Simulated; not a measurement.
Reactions of C2H6O3Si (`CO[SiH](O)C=O`).

Isolated molecules relaxed with PBE0-D4/def2-TZVP; ΔE leaves out vibrations. CCSD(T)/CBS is the MP2 limit (def2-TZVPP, def2-QZVPP) plus CCSD(T) − MP2 in def2-TZVPP, frozen cores. This one scheme is used for every species. Functionals use def2-TZVPP. For Ga, Mg outer-core shells are correlated without core-valence functions, which leaves a few kJ/mol of doubt a bond. Scalar relativity is left out up to krypton. Each species was taken in one conformer, which may not be the lowest.

| reaction | MP2/CBS(def2) (kJ/mol) | r2SCAN-D4 (kJ/mol) | PBE0-D4 (kJ/mol) | B2PLYP (kJ/mol) |
| --- | --- | --- | --- | --- |
| `CO[SiH](O)C=O` + H₂S → `CO[SiH](O)S` + `C=O` | -84 | -79 | -79 | -76 |
| `CO[SiH](O)C=O` + `[OH][Mg][Cl]` → `C[O][Mg][Cl]` + `O=C[SiH](O)O` | 4 | 1 | 1 | 2 |
| `CO[SiH](O)C=O` + H–F → `CO[SiH](O)F` + `C=O` | -174 | -177 | -166 | -181 |
| `CO[SiH](O)C=O` + `[OH][Ga]([F])[F]` → `C[O][Ga]([F])[F]` + `O=C[SiH](O)O` | 7 | 5 | 7 | 6 |
| `CO[SiH](O)C=O` + `CC(O)N[SiH3]` → `CO[SiH](O)[SiH3]` + `CC(O)NC=O` | 5 | -21 | -25 | -5 |
| `CO[SiH](O)C=O` + `O[SiH2]O` → `CO[SiH](O)O[SiH2]O` + `C=O` | -155 | -151 | -144 | -151 |
| `CO[SiH](O)C=O` + `CC#CCF` → `O=C[SiH](O)CF` + `CC#COC` | 204 | 187 | 181 | 194 |

Problem. Give the CCSD(T)/CBS values in the same order. (An estimate is asked.)

Solution. The calculation gave: -77, 3, -173, 6, 2, -153, 197 kJ/mol.

Largest T1 diagnostic: 0.015, for `C=O`.

Wall times of runs on species here: CCSD(T)/def2-TZVPP single point (19 runs), 0.25 s to 5.9 min each. They ran on 2 to 4 threads of various AMD EPYC, Arm Neoverse and Intel Xeon processors (where recorded), plus one NVIDIA H100 GPU for one of the runs. Some shared hosts and GPUs; development build.
